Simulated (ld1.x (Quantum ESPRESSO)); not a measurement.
# osmium (Os): ultrasoft pseudisation with PBE, scalar-relativistic reference atom.

- Element: Os (Z = 76)
- Generator: ld1.x (Quantum ESPRESSO) 7.5
- Type: ultrasoft
- Functional: PBE
- Relativity: scalar-relativistic
- Frozen core: [Kr] 4d10 4f14
- Valence charge: 16
- Reference configuration: 5s2 5p6 5d6 6s0 6p0 (charge +2)
- Partial waves: 5s (bound): rcut 1.30, rcutus 1.45 bohr; 6s (bound, empty): rcut 1.30, rcutus 1.45 bohr; 5p (bound): rcut 1.55, rcutus 2.05 bohr; 6p (bound, empty): rcut 1.55, rcutus 2.05 bohr; 5d (bound): rcut 1.35, rcutus 1.75 bohr; 5d channel at 1.6 Ry: rcut 1.35, rcutus 1.75 bohr
- Local potential: all-electron potential smoothed inside 1.75 bohr (lloc = -1)
- Core correction: Bessel-smoothed model core inside 1.30 bohr
- Augmentation charge: built from norm-conserving waves at rcut, not smoothed further

All-electron outer shells of the reference configuration (PBE, scalar-relativistic, ld1.x):

```tsv
shell	level (eV)	outermost node (bohr)	outermost maximum (bohr)
5s	-108.71	0.51	0.91
4f	-69.12	–	0.40
5p	-68.03	0.55	1.03
5d	-22.92	0.60	1.34
6s	-20.80	1.20	2.33
6p	-13.74	1.41	2.91
```

What the tests gave:

```json
{
 "Configuration tests": "test run stopped at test 3 of 7 (negative rho)",
 "Lowest eigenvalue of the overlap operator": "-0.45 (p channel); it is negative, so in a basis up to 400 Ry S is not positive definite and the file is unfit for use"
}
```

A Bessel basis up to 400 Ry misses an occupied level by 1.86 Ry, so cutoffs and ghosts were not judged. Its overlap operator is not positive definite in a basis up to 400 Ry (lowest eigenvalue p -0.45), so the file is unfit for use: the generalised eigenproblem breaks down once the basis is large enough, and its test numbers describe a broken file.

Generation and tests took about 1.6 s on one core of a shared server CPU.
